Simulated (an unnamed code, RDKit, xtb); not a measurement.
System: dichloro(fluoro)borane, sum formula BCl2F, charge 0, multiplicity 1. SMILES: FB(Cl)Cl

Atoms: B1, F2, Cl3, Cl4. Bonds: B1-F2, B1-Cl3, B1-Cl4.

Optimised bond lengths (Å) and angles (degrees) at several levels: GFN-FF with xtb; UFF with RDKit; GFN1-xTB with xtb; GFN2-xTB with xtb; B3LYP-D3(BJ)/def2-TZVP with the unnamed code.

| coordinate | GFN-FF | UFF | GFN1-xTB | GFN2-xTB | B3LYP-D3(BJ)/def2-TZVP |
|---|---|---|---|---|---|
| B1-F2 | 1.378 | 1.444 | 1.333 | 1.323 | ___ |
| B1-Cl3 | 1.774 | 1.843 | 1.730 | 1.711 | ___ |
| F2-B1-Cl3 | 120.5 | 120.0 | 117.7 | 118.2 | ___ |
| Cl3-B1-Cl4 | 119.0 | 120.0 | 124.7 | 123.6 | ___ |

Question: Some entries are withheld; supply them.

Answer: 
- B1-F2, B3LYP-D3(BJ)/def2-TZVP: 1.314
- B1-Cl3, B3LYP-D3(BJ)/def2-TZVP: 1.747
- F2-B1-Cl3, B3LYP-D3(BJ)/def2-TZVP: 119.2
- Cl3-B1-Cl4, B3LYP-D3(BJ)/def2-TZVP: 121.6
